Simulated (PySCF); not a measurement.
Predicted microwave data (PBE0-D3(BJ)/def2-SVP geometry optimisation, gas phase in PySCF 2.14.0) for one isomer of C9H10O2:

```
Rotational constants : A = 2027, B = 701.6, C = 546.1 MHz
Dipole components    : |μa| = 0.82 D, |μb| = 1.51 D, |μc| = 0.23 D
Inertial defect      : -44.24 u·Å²
κ                    : -0.79
```

**Question.** Which structure is it? (One computed conformer of each.)
A. `[CH3:1][CH2:2][c:3]1[cH:4][cH:5][cH:6][c:7]([C:8](=[O:9])[OH:10])[cH:11]1` with C1–C2–C3–C4 90°, C6–C7–C8–O9 179°, C7–C8–O10–H 180°
B. `[CH3:1][O:2][C:3](=[O:4])[c:5]1[cH:6][cH:7][cH:8][cH:9][c:10]1[CH3:11]` with C1–O2–C3–O4 0°, O2–C3–C5–C6 -2°
C. `[CH3:1][O:2][CH2:3][c:4]1[cH:5][cH:6][cH:7][cH:8][c:9]1[CH:10]=[O:11]` with C1–O2–C3–C4 180°, O2–C3–C4–C5 0°, C8–C9–C10–O11 180°

**Answer.** A. It is CCc1cccc(C(=O)O)c1, an asymmetric top, point group C1. The candidates at the same level (rigid rotor, commonest isotopes):

```tsv
SMILES	A (MHz)	B (MHz)	C (MHz)	μa (D)	μb (D)	μc (D)	Δ (u·Å²)	point group	rotor
COC(=O)c1ccccc1C	2061	835.0	598.7	0.29	1.35	0.03	-6.34	–	asymmetric top
CCc1cccc(C(=O)O)c1	2027	701.6	546.1	0.82	1.51	0.23	-44.24	C1	asymmetric top
COCc1ccccc1C=O	1552	893.7	571.2	0.96	1.37	0.00	-6.33	Cs	asymmetric top
```

`COC(=O)c1ccccc1C` has B 19 % too high; `COCc1ccccc1C=O` has B 27 % too high. No structure here is proved a minimum.

Run times: 3 timed runs behind this (PBE0-D3(BJ)/def2-SVP geometry optimisation; inputs of 21 atoms) took 2.9 to 5 min of wall time each, on one thread of Arm Neoverse V1 (where recorded). Some hosts were shared, so the times are rough.
